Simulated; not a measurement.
Species: Sb4+. Configuration: [Kr] 4d10 5s1. Method: scalar-relativistic Kohn-Sham, PBE, spin-polarised, spherical densities, point nucleus; open shells are filled with parallel spins first (spin-orbit coupling, left out, can overturn this in heavy ions); computed with a radial shooting solver on a logarithmic mesh with Libxc functionals.

X-ray form factor f0, the Fourier transform of the density (f0(0) = 47):

| sin(theta)/lambda (1/angstrom) | f0 (electrons) |
|---|---|
| 0.05 | 46.549 |
| 0.1 | 45.262 |
| 0.15 | 43.317 |
| 0.2 | 40.940 |
| 0.25 | 38.351 |
| 0.3 | 35.728 |
| 0.4 | 30.834 |
| 0.5 | 26.765 |
| 0.6 | 23.606 |
| 0.8 | 19.403 |
| 1 | 16.679 |
| 1.25 | 13.864 |
| 1.5 | 11.318 |
| 2 | 7.626 |

Run time: the calculation behind this took 0.24 s of wall time on one thread (processor not recorded).
